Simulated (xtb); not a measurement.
Someone meant to run GFN2-xTB with ALPB(water) (xtb 6.7.1) on H6Al2O4, singlet, at the geometry of the source list (GFN-xTB shapes and energies of metal compounds can be far from the true ones).

The xtb input:
```
$ xtb mol.xyz --gfn 2 --chrg 0 --uhf 0 --json

# file mol.xyz
11

Al    1.26630000   -0.06190000   -0.02220000
Al   -1.27150000    0.06080000    0.02700000
H    -0.05730000    1.22750000    0.02390000
O     2.01580000   -0.00290000    1.43080000
H     2.37770000    0.03930000    2.30090000
O     1.95360000    0.01740000   -1.50510000
H     2.25900000    0.03590000   -2.39800000
H     0.05300000   -1.22380000   -0.00660000
O    -1.97770000   -0.03540000    1.49980000
H    -2.26760000   -0.07650000    2.39730000
O    -2.01000000    0.01600000   -1.43230000
H    -2.34130000    0.00360000   -2.31550000
```

The log (banner, timings and long lists left out):

```
   ID    Z sym.   atoms
    1   13 Al     1, 2
    2    1 H      3, 5, 7, 8, 10
    3    8 O      4, 6, 9, 11

           -------------------------------------------------
          |                Calculation Setup                |
           -------------------------------------------------

           -------------------------------------------------
          |                 G F N 2 - x T B                 |
           -------------------------------------------------

          ...................................................
          :                      SETUP                      :
          :.................................................:
          :  # basis functions                  41          :
          :  # atomic orbitals                  39          :
          :  # shells                           19          :
          :  # electrons                        35          :
          :  max. iterations                   250          :
          :  Hamiltonian                  GFN2-xTB          :
          :  restarted?                      false          :
          :  GBSA solvation                  false          :
          :  PC potential                    false          :
          :  electronic temp.          300.0000000     K    :
          :  accuracy                    1.0000000          :
          :  -> integral cutoff          0.2500000E+02      :
          :  -> integral neglect         0.1000000E-07      :
          :  -> SCF convergence          0.1000000E-05 Eh   :
          :  -> wf. convergence          0.1000000E-03 e    :
          :  Broyden damping             0.4000000          :
          :  net charge                          0          :
          :  unpaired electrons                  0          :
          ...................................................

 iter      E             dE          RMSdq      gap      omega  full diag
   1    -21.1727541 -0.211728E+02  0.140E+01    6.06       0.0  T
   2    -21.2066610 -0.339069E-01  0.722E+00    5.60       1.0  T
   3    -21.0270979  0.179563E+00  0.679E+00    2.54       1.0  T
   4    -21.2296688 -0.202571E+00  0.292E+00    4.13       1.0  T
   5    -21.2692571 -0.395883E-01  0.261E+00    4.66       1.0  T
   6    -21.2523539  0.169032E-01  0.190E+00    4.49       1.0  T
   7    -21.2214111  0.309428E-01  0.321E+00    4.74       1.0  T
   8    -21.2725152 -0.511041E-01  0.113E+00    4.75       1.0  T
[...]
         :: total energy             -21.128599473745 Eh    ::
[...]
     7   1 H        0.807     0.321     0.660     1.276
     8   1 H        1.437    -0.010     3.215     2.799
     9   8 O        1.542    -0.436    21.643     6.276
    10   1 H        0.807     0.315     0.676     1.291
    11   8 O        0.735    -0.373    21.194     6.169

 Mol. C6AA /au·bohr⁶  :       1832.948773
 Mol. C8AA /au·bohr⁸  :      82469.586577
 Mol. α(0) /au        :         73.606218

Wiberg/Mayer (AO) data.
largest (>0.10) Wiberg bond orders for each atom

 ---------------------------------------------------------------------------
     #   Z sym  total        # sym  WBO       # sym  WBO       # sym  WBO
 ---------------------------------------------------------------------------
     1  13 Al   3.964 --     6 O    1.390     4 O    1.380     8 H    0.472
                             3 H    0.312     2 Al   0.265
     2  13 Al   4.017 --    11 O    1.548     9 O    1.381     3 H    0.422
                             8 H    0.318     1 Al   0.265
     3   1 H    0.868 --     2 Al   0.422     1 Al   0.312
     4   8 O    2.323 --     1 Al   1.380     5 H    0.860
     5   1 H    0.896 --     4 O    0.860
     6   8 O    2.329 --     1 Al   1.390     7 H    0.857
     7   1 H    0.895 --     6 O    0.857
     8   1 H    0.868 --     1 Al   0.472     2 Al   0.318
     9   8 O    2.338 --     2 Al   1.381    10 H    0.863
    10   1 H    0.900 --     9 O    0.863
    11   8 O    1.751 --     2 Al   1.548
 ---------------------------------------------------------------------------

Topologies differ in total number of bonds
Writing topology from bond orders to xtbtopo.mol

molecular dipole:
                 x           y           z       tot (Debye)
 q only:        1.210       0.098       1.183
   full:        1.328       0.144       1.416       4.949
molecular quadrupole (traceless):
                xx          xy          yy          xz          yz          zz
 q only:       -4.860       0.114      -1.943      -8.064      -0.052       6.803
  q+dip:       -6.680       0.586      -3.858      -9.355      -0.082      10.538
   full:       -7.089      -0.375      -1.313      -9.950      -0.054       8.402

           -------------------------------------------------
          | TOTAL ENERGY              -21.128599473745 Eh   |
          | GRADIENT NORM               0.034470853761 Eh/α |
          | HOMO-LUMO GAP               4.837234554393 eV   |
           -------------------------------------------------

normal termination of xtb
```

What went wrong, and how is it mended?

The first line of the XYZ file counts one atom too few, so the last H is dropped (35 electrons, an odd number). The command also lacks `--alpb water`, so the run is in the gas phase. The run ends without an error, but with the wrong result: -21.12860 Eh against -21.79194 Eh for the correct input (416.3 kcal/mol). Most of this is the missing atom; the solvation free energy of the correct run is -0.041 Eh. Signs, from both slips together: gap 4.84 eV in place of 4.40 eV; gradient norm 0.034 Eh/bohr in place of 0.011 Eh/bohr. Mend: give the true count and add `--alpb water`.
```diff
-$ xtb mol.xyz --gfn 2 --chrg 0 --uhf 0 --json
+$ xtb mol.xyz --gfn 2 --chrg 0 --uhf 0 --alpb water --json
 # file mol.xyz
-11
+12
```
